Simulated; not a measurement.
Basis sets compared for cis-NiI2(py)2 (C₁₀H₁₀I₂N₂Ni). The state is a singlet with charge 0. Geometry PBE-D4/def2-SVP. The program on 2 threads of AMD EPYC 7R13 on a shared host and a share (18 GiB) of an NVIDIA H100 80GB HBM3; times are rough, and most runs start from earlier orbitals.

```xyz
25

C    -1.069   -1.165   -0.653
C    -1.104   -1.794   -1.901
C    -1.516   -1.060   -3.023
C    -1.887    0.281   -2.843
C    -1.854    0.835   -1.560
C     1.325    0.989    0.408
C     2.702    0.746    0.405
C     3.252   -0.066    1.407
C     2.394   -0.596    2.382
C     1.031   -0.287    2.338
I    -1.253    1.880    3.584
I    -3.831    1.401    1.134
N    -1.443    0.126   -0.480
N     0.501    0.488    1.359
Ni   -1.364    0.885    1.268
H    -0.739   -1.702    0.248
H    -0.810   -2.850   -1.982
H    -1.551   -1.526   -4.019
H    -2.218    0.903   -3.687
H    -2.183    1.866   -1.363
H     0.855    1.609   -0.369
H     3.328    1.195   -0.380
H     4.331   -0.279    1.430
H     2.772   -1.239    3.191
H     0.330   -0.639    3.108
```

In the def2 sets I takes a core potential; there is no spin–orbit coupling. Single mean-field runs in def2-TZVP are fitted with def2-universal-jkfit. The restricted singlet is unstable towards broken spin symmetry in Hartree–Fock (as tested in another run); at PBE-D4/def2-SVP, PBE0-D4/def2-SVP, PBE0-D4/def2-TZVP this wasn't settled. No other spin state of charge 0 was run. Another isomer (singlet) lies 0.51 eV lower at PBE0-D4/def2-TZVP; other spin states weren't run for this one.

Binding counts from free atoms (C triplet, I doublet, N quartet, Ni triplet, H doublet) in the same basis, without a counterpoise term.

```tsv
level	functions	energy (Eh)	HOMO (eV)	LUMO (eV)	binding per atom (eV)	wall time
PBE-D4/def2-SVP	301	-2599.0520	-4.30	-2.97	4.92	2.6 s
PBE0-D4/def2-SVP	301	-2599.1127	-5.12	-2.06	4.75	3.6 s
```

Estimate the rows for PBE-D4/def2-TZVP (with forces), PBE0-D4/def2-TZVP.


```tsv
level	functions	energy (Eh)	HOMO (eV)	LUMO (eV)	binding per atom (eV)	wall time
PBE-D4/def2-TZVP (with forces)	577	-2599.8203	-4.52	-3.14	4.82	5.5 s
PBE0-D4/def2-TZVP	577	-2599.8652	-5.32	-2.11	4.67	3.5 s
```
